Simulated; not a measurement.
Constitutional and geometric isomers with formula CH8N2Si. Gas-phase values, no solvent. One relaxed conformer stands for each flexible species; it need not be the lowest. Strings in code marks are SMILES.

Quantity: vertical ionisation energy (energy after one electron is removed minus that of the parent at the parent's geometry), in eV.

Case: `CN[SiH2]N`. Geometry of `CN[SiH2]N` (neutral, multiplicity 1, Å):

```xyz
12

C     -1.7353    -0.4990    -0.7198
N     -0.5300    -0.5531     0.0908
Si     0.6059     0.7162     0.2812
N      2.1255     0.0249     0.6752
H     -2.6276    -0.2088    -0.1526
H     -1.6019     0.2337    -1.5172
H     -1.9353    -1.4643    -1.1929
H     -0.5427    -1.2782     0.7921
H      0.5103     1.4699    -0.9979
H      0.3706     1.6823     1.3900
H      2.5957    -0.6230     0.0640
H      2.7647     0.4995     1.2911
```

### Question
Predict the vertical ionisation energy (energy after one electron is removed minus that of the parent at the parent's geometry) from frozen-core CCSD(T)/cc-pVTZ // B3LYP-D3(BJ)/def2-TZVP.

### Answer
8.91 eV.
